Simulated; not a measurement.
`C[CH2][In]([F])[SH]` + H₂S → `[F][In]([SH])[SH]` + `CC`  (ligand exchange at the In–C bond)

Isolated molecules relaxed with PBE0-D4/def2-TZVP; ΔE leaves out vibrations. CCSD(T)/CBS is the MP2 limit (def2-TZVPP, def2-QZVPP) plus CCSD(T) − MP2 in def2-TZVPP, frozen cores. This one scheme is used for every species. Functionals use def2-TZVPP. B3LYP here is the variant with VWN-RPA as its local correlation; programs differ in this. HSE06 is defined as in plane-wave codes. def2 core potentials past Kr. For In outer-core shells are correlated without core-valence functions, which leaves a few kJ/mol of doubt a bond. One conformer a species, not always the lowest.

`C[CH2][In]([F])[SH]`:

Cartesian coordinates in Å:
```
C 1.052 -0.701 0.853
C 0.863 0.595 0.079
In -1.041 0.787 -0.892
F -1.382 2.426 -1.910
S -2.964 -0.598 -1.042
H 2.041 -0.733 1.322
H 0.973 -1.579 0.208
H 0.314 -0.814 1.650
H 0.953 1.471 0.726
H 1.609 0.710 -0.710
H -2.417 -1.564 -0.283
```

H₂S:

Cartesian coordinates in Å:
```
S 0.419 0.374 0.261
H 0.494 -0.634 -0.621
H -0.914 0.259 0.360
```

`[F][In]([SH])[SH]`:

Cartesian coordinates in Å:
```
F 2.141 -0.501 -0.596
In 0.307 -0.213 -0.013
S -0.593 1.855 -0.708
S -0.615 -1.974 1.253
H 0.555 2.178 -1.331
H -1.795 -1.345 1.395
```

`CC`:

Z-matrix (Å, degrees):
```
C
C 1 1.519
H 1 1.093 2 111.4
H 1 1.093 2 111.4 3 120.0
H 1 1.093 2 111.4 3 -120.0
H 2 1.093 1 111.4 3 180.0
H 2 1.093 1 111.4 3 -60.0
H 2 1.093 1 111.4 3 60.0
```

```json
{"level": "BLYP-D4", "ΔE (kJ/mol)": "-101.7", "difference from CCSD(T)/CBS": "0.0"}
{"level": "r2SCAN-D4", "ΔE (kJ/mol)": "-108.4", "difference from CCSD(T)/CBS": "-6.7"}
{"level": "PBE0-D4", "ΔE (kJ/mol)": "-107.1", "difference from CCSD(T)/CBS": "-5.4"}
{"level": "HSE06-D4", "ΔE (kJ/mol)": "-107.3", "difference from CCSD(T)/CBS": "-5.6"}
{"level": "ωB97X-V", "ΔE (kJ/mol)": "-105.5", "difference from CCSD(T)/CBS": "-3.8"}
{"level": "B3LYP", "ΔE (kJ/mol)": "-108.2", "difference from CCSD(T)/CBS": "-6.5"}
{"level": "r2SCANh", "ΔE (kJ/mol)": "-110.1", "difference from CCSD(T)/CBS": "-8.4"}
{"level": "r2SCAN0", "ΔE (kJ/mol)": "-111.5", "difference from CCSD(T)/CBS": "-9.8"}
{"level": "CAM-B3LYP", "ΔE (kJ/mol)": "-106.9", "difference from CCSD(T)/CBS": "-5.2"}
{"level": "LC-ωPBE", "ΔE (kJ/mol)": "-106.8", "difference from CCSD(T)/CBS": "-5.1"}
{"level": "RPA@PBE/def2-TZVPP", "ΔE (kJ/mol)": "-95.8", "difference from CCSD(T)/CBS": "5.9"}
{"level": "MP2/def2-SVP", "ΔE (kJ/mol)": "-111.1", "difference from CCSD(T)/CBS": "-9.4"}
{"level": "CCSD(T)/def2-SVP", "ΔE (kJ/mol)": "-108.7", "difference from CCSD(T)/CBS": "-7.0"}
{"level": "CCSD(T)/def2-TZVPP", "ΔE (kJ/mol)": "-100.6", "difference from CCSD(T)/CBS": "1.1"}
{"level": "MP2/def2-QZVPP", "ΔE (kJ/mol)": "-101.7", "difference from CCSD(T)/CBS": "0.0"}
{"level": "HF/CBS(def2)", "ΔE (kJ/mol)": "-121.8", "difference from CCSD(T)/CBS": "-20.1"}
{"level": "CCSD(T)/CBS", "ΔE (kJ/mol)": "-101.7", "difference from CCSD(T)/CBS": "0"}
```

Largest T1 diagnostic among the species: 0.015.

From PBE to PBE0 (25 % exact exchange), in def2-TZVPP and without D4, ΔE moves by −4.3 kJ/mol. At CCSD(T), def2-SVP lies −7.0 kJ/mol from the extrapolated value and def2-TZVPP +1.1 kJ/mol.

CCSD(T)/CBS has its own doubt, a few kJ/mol and more with outer-core shells, so smaller differences from it don't rank the levels.

Wall-clock times of runs on species here (3 to 11 atoms): BLYP-D4/def2-TZVPP single point (4 runs), 0.2 to 4.5 s each on 2 to 4 threads; PBE0-D4/def2-TZVPP single point (4 runs), 0.25 to 7 s each on 2 to 4 threads; r2SCAN-D4/def2-TZVPP single point (4 runs), 0.45 to 10 s each on 2 to 4 threads; PBE0-D4/def2-TZVP relaxation (4 runs), 0.6 s to 4.1 min each on 2 to 4 threads; CCSD(T)/def2-TZVPP single point (4 runs), 0.3 s to 9.9 min each on 2 to 4 threads; CCSD(T)/def2-QZVPP single point (2 runs), 8 s to 4.8 min each on 2 threads. The processor was Arm Neoverse V2 (where recorded). Some hosts were shared with other jobs. The program was a development build.
